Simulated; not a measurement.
Reaction (ligand exchange at a Ge–C bond): `B[CH]([SiH3])[GeH3]` + `O[SiH2]S` → `O[SiH2][S][GeH3]` + `BC[SiH3]`

Calculated with an electronic-structure code (gas phase, PBE0-D4/def2-TZVP geometries, no zero-point term in ΔE). CBS: MP2 limit from def2 TZ/QZ plus the TZ coupled-cluster correction, frozen cores. DFT in def2-TZVPP. B3LYP here is the variant with VWN-RPA as its local correlation; programs differ in this. For Ge outer-core shells are correlated without core-valence functions, which leaves a few kJ/mol of doubt a bond. Scalar relativity is left out up to krypton. One conformer a species, not always the lowest.

```json
{"level": "PBE-D4", "ΔE (kJ/mol)": "-48.1", "difference from CCSD(T)/CBS": "-6.6"}
{"level": "r2SCAN-D4", "ΔE (kJ/mol)": "-49.6", "difference from CCSD(T)/CBS": "-8.1"}
{"level": "PBE0-D4", "ΔE (kJ/mol)": "-48.9", "difference from CCSD(T)/CBS": "-7.4"}
{"level": "B3LYP-D4", "ΔE (kJ/mol)": "-50.1", "difference from CCSD(T)/CBS": "-8.6"}
{"level": "ωB97X-V", "ΔE (kJ/mol)": "-47.4", "difference from CCSD(T)/CBS": "-5.9"}
{"level": "B2PLYP", "ΔE (kJ/mol)": "-48.7", "difference from CCSD(T)/CBS": "-7.2"}
{"level": "PBE", "ΔE (kJ/mol)": "-49.7", "difference from CCSD(T)/CBS": "-8.2"}
{"level": "r2SCAN", "ΔE (kJ/mol)": "-50.0", "difference from CCSD(T)/CBS": "-8.5"}
{"level": "PBE0", "ΔE (kJ/mol)": "-50.2", "difference from CCSD(T)/CBS": "-8.7"}
{"level": "HF/def2-TZVPP", "ΔE (kJ/mol)": "-57.7", "difference from CCSD(T)/CBS": "-16.2"}
{"level": "MP2/def2-TZVPP", "ΔE (kJ/mol)": "-41.1", "difference from CCSD(T)/CBS": "0.4"}
{"level": "CCSD/def2-TZVPP", "ΔE (kJ/mol)": "-41.6", "difference from CCSD(T)/CBS": "-0.1"}
{"level": "MP2/def2-QZVPP", "ΔE (kJ/mol)": "-41.9", "difference from CCSD(T)/CBS": "-0.4"}
{"level": "SCS-MP2/def2-QZVPP", "ΔE (kJ/mol)": "-43.8", "difference from CCSD(T)/CBS": "-2.3"}
{"level": "MP2/CBS(def2)", "ΔE (kJ/mol)": "-42.2", "difference from CCSD(T)/CBS": "-0.7"}
{"level": "CCSD/CBS(def2)", "ΔE (kJ/mol)": "-42.6", "difference from CCSD(T)/CBS": "-1.1"}
{"level": "CCSD(T)/CBS", "ΔE (kJ/mol)": "-41.5", "difference from CCSD(T)/CBS": "0"}
```

Largest T1 diagnostic among the species: 0.012.

In def2-TZVPP, CCSD(T) changes the Hartree–Fock value by +17.3 kJ/mol (the triples alone add +1.2 kJ/mol) and MP2 changes it by +16.6 kJ/mol.

CCSD(T)/CBS has its own doubt, a few kJ/mol and more with outer-core shells, so smaller differences from it don't rank the levels.

Wall-clock times of runs on species here (7 to 13 atoms): PBE-D4/def2-TZVPP single point (4 runs), 1 to 3.9 s each on 2 to 4 threads; B3LYP-D4/def2-TZVPP single point (4 runs), 1.9 to 7 s each on 2 to 4 threads; r2SCAN-D4/def2-TZVPP single point (4 runs), 1.6 to 7.5 s each on 2 to 4 threads; MP2/def2-QZVPP single point (4 runs), 8 to 38 s each on 2 to 4 threads; PBE0-D4/def2-TZVP relaxation (4 runs), 18 to 96 s each on 2 to 4 threads; PBE0-D4/def2-TZVP vibrational analysis (2 runs), 96 s to 1.9 min each on 2 threads. They ran on various AMD EPYC and Arm Neoverse processors. The hosts were shared, and the program was a development build.
